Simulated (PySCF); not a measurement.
Several orderings of computed values.

Each SMILES stands for a single optimised conformer of the isolated species, non-relativistic unless stated; the electronic structure was computed with PySCF and density fitting.

Dipoles, sizes and rotational constants follow the conformer. The torsions of the flexible species, by atom-mapped SMILES:
- `[CH3:1]/[N:2]=[CH:3]/[c:4]1[n:5][c:6]([F:7])[n:8][s:9]1`: N2–C3–C4–N5 180°
- `[F:1][SiH2:2][SiH2:3][CH:4]1[CH2:5][CH2:6]1`: F1–Si2–Si3–C4 -74°, Si2–Si3–C4–C5 34°
- `[CH3:1][O:2][c:3]1[cH:4][n:5][c:6]([CH:7]=[O:8])[nH:9]1`: C1–O2–C3–C4 0°, N5–C6–C7–O8 180°
- `[CH2:1]=[C:2]=[CH:3][C:4](=[CH2:5])[CH3:6]`: C2–C3–C4–C5 180°
- `[CH2:1]=[C:2]=[CH:3][CH2:4][CH2:5][CH3:6]`: C2–C3–C4–C5 112°, C3–C4–C5–C6 179°
- `[CH2:1]=[CH:2][CH2:3][C:4]#[C:5][CH3:6]`: C1–C2–C3–C4 -119°
- `[CH:1]#[C:2][C@@H:3]([CH3:4])[CH2:5][CH3:6]`: C2–C3–C5–C6 64°
- `[CH:1]#[C:2][CH2:3][C:4](=[CH2:5])[CH3:6]`: C2–C3–C4–C5 -111°

The conformers of `F[Si@H]1CCC[SiH2]1` aren't listed.

Question: Rank by dipole moment, highest first (PBE0/def2-SVPD at GFN2-xTB geometries).
A. `C/N=C/c1nc(F)ns1`
B. `COc1cnc(C=O)[nH]1`
C. `CC1C=CC=C1`
D. `F[SiH2][SiH2]C1CC1`
E. `C=C=C=C(C)C`

Answer: B (4.97 D), A (4.04 D), D (1.84 D), E (1.19 D), C (0.49 D).

Give the two extremes of that set in atomic units.

`CC1C=CC=C1`: 0.19 au; `COc1cnc(C=O)[nH]1`: 1.96 au.

Question: Rank by HOMO–LUMO gap, highest first (PBE0/def2-SVPD at GFN2-xTB geometries).
A. `C=C=CCCC`
B. `CC1C=CC=C1`
C. `C/N=C/c1nc(F)ns1`
D. `F[Si@H]1CCC[SiH2]1`
E. `C(C(=C)C)=C=C`

Answer: A (7.54 eV), D (6.98 eV), E (6.03 eV), B (5.74 eV), C (5.02 eV).

By how much do the two ends of that ranking differ?

By 2.52 eV, between `C=C=CCCC` and `C/N=C/c1nc(F)ns1`.

Question: Rank by electronic spatial extent ⟨r²⟩ about the centre of nuclear charge, lowest first (PBE0/def2-SVPD at GFN2-xTB geometries).
A. `CCCC=C=C`
B. `C=CCC#CC`
C. `C/N=C/c1nc(F)ns1`
D. `C=C=C=C(C)C`
E. `F[SiH2][SiH2]C1CC1`

Answer: D (793 bohr²), B (895 bohr²), A (924 bohr²), E (1060 bohr²), C (1593 bohr²).

By how much do the two ends of that ranking differ?

By 800 bohr², between `C/N=C/c1nc(F)ns1` and `C=C=C=C(C)C`.

Question: Rank by smallest rotational constant, lowest first (GFN2-xTB).
A. `COc1cnc(C=O)[nH]1`
B. `C#C[C@@H](C)CC`
C. `C=C=C=C(C)C`
D. `CC(C)(C)C#C`
E. `C=CCC#CC`

Answer: A (0.809 GHz), E (1.357 GHz), C (1.547 GHz), B (1.922 GHz), D (2.731 GHz).

Question: Rank by lowest singlet excitation, lowest first (TDDFT PBE0/def2-SVPD at GFN2-xTB geometries).
A. `C=C=CC(=C)C`
B. `C(#C)[C@H](CC)C`
C. `CC1C=CC=C1`
D. `CC1=C[C@@H](C)C1`

Answer: C (5.00 eV), A (5.28 eV), D (6.52 eV), B (6.72 eV).

By how much do the two ends of that ranking differ?

By 1.72 eV, between `C#C[C@@H](C)CC` and `CC1C=CC=C1`.

Question: Rank by HOMO energy, lowest first (PBE0/def2-SVPD at GFN2-xTB geometries).
A. `C=CCC#CC`
B. `C=C=C=C(C)C`
C. `C/N=C/c1nc(F)ns1`
D. `CC1C=CC=C1`
E. `C#CCC(=C)C`
F. `C=C=CC(=C)C`
G. `F[SiH2][SiH2]C1CC1`

Answer: G (-8.39 eV), C (-7.72 eV), E (-7.39 eV), A (-7.19 eV), F (-6.62 eV), B (-6.45 eV), D (-6.33 eV).

Time and hardware: 13 timed runs behind this (inputs of 13 to 16 atoms) took 12 to 55 s of wall time each (median 26 s), on one thread of various AMD EPYC, Arm Neoverse and Intel Xeon processors (where recorded). Some hosts were shared with other jobs, which can slow a run.
